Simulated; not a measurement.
Reaction (cleavage of the Si–B bond): `C=NB[SiH3]` + `NCN` → `NCN[SiH3]` + `BN=C`

Calculated with an electronic-structure code (gas phase, PBE0-D4/def2-TZVP geometries, no zero-point term in ΔE). CCSD(T)/CBS is the MP2 limit (def2-TZVPP, def2-QZVPP) plus CCSD(T) − MP2 in def2-TZVPP, frozen cores. Functionals use def2-TZVPP. Each species was taken in one conformer, which may not be the lowest.

```
     species  PBE energy (Eh)
`C=NB[SiH3]`       -410.53250
       `NCN`       -151.08348
 `NCN[SiH3]`       -441.64442
      `BN=C`       -119.98382
```

Problem. Work out ΔE.

Solution. ΔE = (-441.64442) + (-119.98382) − (-410.53250) − (-151.08348) = -0.01226 Eh = -7.7 kcal/mol. CCSD(T)/CBS gives -12.1 kcal/mol.

Largest T1 diagnostic among the species: 0.017.

From PBE to PBE0 (25 % exact exchange), in def2-TZVPP and without D4, ΔE moves by −1.7 kcal/mol. In def2-TZVPP, CCSD(T) changes the Hartree–Fock value by +4.4 kcal/mol (the triples alone add +0.7 kcal/mol) and MP2 changes it by +2.7 kcal/mol.

Wall-clock times of runs on species here: PBE0-D4/def2-TZVP vibrational analysis (3 runs), 40 s to 3.7 min each. They ran on 2 threads of Arm Neoverse V1 or Intel Xeon Platinum 8259CL. Shared hosts; development build.
